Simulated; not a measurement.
Task: The mean radii <r> (bohr) of the occupied orbitals of an atom or ion are listed with their occupations. All-electron calculation, scalar-relativistic Kohn-Sham, PBE, spin-unpolarised, spherical densities, point nucleus. Program: a radial shooting solver on a logarithmic mesh with Libxc functionals.

| orbital | occ. | <r> |
|---|---|---|
| 1s | 2 | 0.01236 |
| 2s | 2 | 0.05189 |
| 2p | 6 | 0.04936 |
| 3s | 2 | 0.1341 |
| 3p | 6 | 0.1401 |
| 3d | 10 | 0.1278 |
| 4s | 2 | 0.2886 |
| 4p | 6 | 0.3140 |
| 4d | 10 | 0.3247 |
| 4f | 14 | 0.3156 |
| 5s | 2 | 0.5888 |
| 5p | 6 | 0.6672 |
| 5d | 10 | 0.7730 |
| 6s | 1 | 1.289 |
| 6p | 6 | 1.601 |
| 5f | 10 | 1.134 |

Name the element and its charge.

Result: Z = 98, californium, charge +3: Cf3+ in [Xe] 4f14 5d10 5f10 6s1 6p6. The 1s radius gives Z: for a bare nucleus <r> = (2 gamma + 1)/(2Z) with gamma = sqrt(1 - (Z/c)^2), 0.01223 bohr for Z = 98, and screening makes it slightly larger (0.01236 here). The occupations add up to 95, and the charge is Z minus that.

Run time: the calculation behind this took 0.25 s (wall time) on one thread (processor not recorded).
